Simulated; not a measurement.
Reaction (formal exchange of groups at a B–O bond): `C=COBC` + `C=C(N)[Te]C` → `CB[Te]C` + `C=COC(=C)N`

Program: an electronic-structure code. Geometries: PBE0-D4/def2-TZVP. ΔE: electronic, gas phase. CCSD(T)/CBS is the MP2 limit (def2-TZVPP, def2-QZVPP) plus CCSD(T) − MP2 in def2-TZVPP, frozen cores. DFT in def2-TZVPP. B3LYP here is the variant with VWN-RPA as its local correlation; programs differ in this. def2 core potentials past Kr. For Te outer-core shells are correlated without core-valence functions, which leaves a few kJ/mol of doubt a bond. Each species was taken in one conformer, which may not be the lowest.

| level | ΔE (kJ/mol) | difference from CCSD(T)/CBS |
| --- | --- | --- |
| ωB97X-V | 70.2 | -6.9 |
| ωB97M-V | 74.2 | -2.9 |
| r2SCAN | 64.6 | -12.5 |
| PBE0 | 61.6 | -15.5 |
| B3LYP | 71.2 | -5.9 |
| HF/def2-TZVPP | 68.7 | -8.4 |
| SCS-MP2/def2-TZVPP | 79.9 | 2.8 |
| CCSD/def2-TZVPP | 73.9 | -3.2 |
| CCSD(T)/def2-TZVPP | 73.9 | -3.2 |
| CCSD/CBS(def2) | 77.2 | 0.1 |
| CCSD(T)/CBS | 77.1 | 0 |

Largest T1 diagnostic among the species: 0.013.

The D4 term adds +4.3 kJ/mol with B3LYP and +2.1 kJ/mol with PBE0; it sums over pairs of atoms, weighted by their polarisabilities, and B3LYP, whose exchange is more repulsive, gets the larger term. In def2-TZVPP, CCSD(T) changes the Hartree–Fock value by +5.2 kJ/mol (the triples alone add −0.1 kJ/mol) and MP2 changes it by +10.7 kJ/mol.

CCSD(T)/CBS has its own doubt, a few kJ/mol and more with outer-core shells, so smaller differences from it don't rank the levels.

Wall-clock times of runs on species here (11 to 13 atoms): PBE0-D4/def2-TZVPP single point (4 runs), 2.3 to 17 s each; wB97M-V/def2-TZVPP single point (4 runs), 9.5 to 36 s each; MP2/def2-QZVPP single point (4 runs), 20 to 76 s each; CCSD(T)/def2-TZVPP single point (4 runs), 2.3 to 14 min each. They ran on 4 threads of AMD EPYC or Arm Neoverse V1. The hosts were shared, and the program was a development build.
